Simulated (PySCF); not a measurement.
Identify the unknown among the candidates.

- UV, strongest line: among the 10 lowest singlet transitions: S3 at 5.31 eV (234 nm, f = 0.289) [TDDFT PBE0/def2-SVPD]
- Triplet: lowest triplet excitation (Tamm–Dancoff): 3.68 eV [TDA PBE0/def2-SVPD]
- Rotational structure: rotational constants A, B, C: 5.612, 0.637, 0.573 GHz [PBE0-D3(BJ)/def2-SVP]
- Polarisability: 102.9 au [PBE0/def2-SVPD]
- Valence photoelectron: vertical ionisation energy: 7.75 eV [ΔSCF PBE0/def2-SVPD]
- 1H NMR: chemical shifts (computed TMS as zero) by class: 7.26 (2 H), 6.47 (2 H), 3.07 (2 H) ppm [GIAO PBE0/pcSseg-1]
- NMR, other nuclei: isotropic shieldings of nuclei other than C and H, by class: 190 (1 N), 2076 (1 Br) ppm [GIAO PBE0/pcSseg-1]
- 13C NMR: chemical shifts (computed TMS as zero) by class: 150.1 (1 C), 138.9 (2 C), 127.0 (1 C), 117.6 (2 C) ppm [GIAO PBE0/pcSseg-1]

The electronic properties come from PySCF, for the isolated species, density fitting. Levels stand in brackets. Geometry: PBE0-D3(BJ)/def2-SVP; no solvent, vibrations or thermal averaging. Relativistic effects, spin–orbit coupling among them, are left out although an element past zinc is present. NMR values are class means; diastereotopic atoms form classes of their own.

**Question.** Which candidate is it?
A. `Nc1ccccc1Br`
B. `Nc1ccc(Br)cc1`
C. `CC(C)c1ccccn1`

**Answer.** B. It is `Nc1ccc(Br)cc1`. Numbering: `[NH2:1][c:2]1[cH:3][cH:4][c:5]([Br:6])[cH:7][cH:8]1`. Its formula, C6H6BrN, gives 4 degrees of unsaturation: 1 ring and 3 π bonds in the structure found (Kekulé form). 6 carbons fall into 4 classes; from least to most shielded: aromatic carbon bearing nitrogen [C2] (150.1 ppm), aromatic CH carbon [C4/C7] (138.9 ppm, 2 C), aromatic C–Br carbon [C5] (127.0 ppm), aromatic CH carbon [C3/C8] (117.6 ppm, 2 C). Hydrogen classes from least to most shielded: 2 H on 2 aromatic CH carbons, C4/C7 (7.26 ppm), 2 H on 2 aromatic CH carbons, C3/C8 (6.47 ppm), 2 H on an aniline-type nitrogen, N1 (3.07 ppm). The other shieldings belong to: 190 ppm, aniline-type nitrogen [N1]; 2076 ppm, aryl bromine [Br6]. The first electron is taken from the HOMO, whose largest Löwdin shares are 0.22 on the aniline-type nitrogen, 0.16 on the aromatic C–Br carbon, 0.16 on the aryl bromine and 0.13 on the aromatic carbon bearing nitrogen. The optimised geometry has point group Cs and is an asymmetric top. NMR values of atoms bound to Br lack the spin–orbit term that these neighbours bring.

The others, at the same levels:
- `Nc1ccccc1Br` fails: it has 6 carbon classes against 4; its computed 13C shifts are 149.6 (1 C), 139.1 (1 C), 134.1 (1 C), 121.8 (1 C), 121.7 (1 C), 117.0 (1 C) ppm, 1H shifts are 7.42 (1 H), 7.14 (1 H), 6.67 (1 H), 6.60 (1 H), 3.76 (2 H) ppm and rotational constant A is 2.861 GHz (against 5.612 GHz).
- `CC(C)c1ccccn1` fails: it has 11 hydrogens where the 1H data count 6; its computed 13C shifts are 173.6 (1 C), 155.7 (1 C), 141.7 (1 C), 126.9 (1 C), 125.9 (1 C), 40.3 (1 C), 25.2 (2 C) ppm, 1H shifts are 8.73 (1 H), 7.62 (1 H), 7.09 (1 H), 7.05 (1 H), 2.56 (1 H), 1.33 (6 H) ppm and vertical ionisation energy is 9.11 eV (against 7.75 eV).

Each candidate is one conformer, not necessarily the lowest. The conformers computed, where there is a choice (atom-mapped SMILES and torsion angles):
- `[NH2:1][c:2]1[cH:3][cH:4][c:5]([Br:6])[cH:7][cH:8]1`: H–N1–C2–C3 -21°, H–N1–C2–C3 -161°
- `[NH2:1][c:2]1[cH:3][cH:4][cH:5][cH:6][c:7]1[Br:8]`: H–N1–C2–C3 165°, H–N1–C2–C3 20°
- `[CH3:1][CH:2]([CH3:3])[c:4]1[cH:5][cH:6][cH:7][cH:8][n:9]1`: C1–C2–C4–C5 118°

Wall time of the runs: PBE0/pcSseg-1 NMR shielding (3 runs, 14 to 20 atoms), 23 to 32 s each; PBE0-D3(BJ)/def2-SVP geometry optimisation (2 runs, 14 atoms), 61 to 75 s each; TDDFT PBE0/def2-SVPD (2 runs, 14 to 20 atoms), 90 s to 5.7 min each. They ran on one thread (processor not recorded). This isn't a like-for-like benchmark.
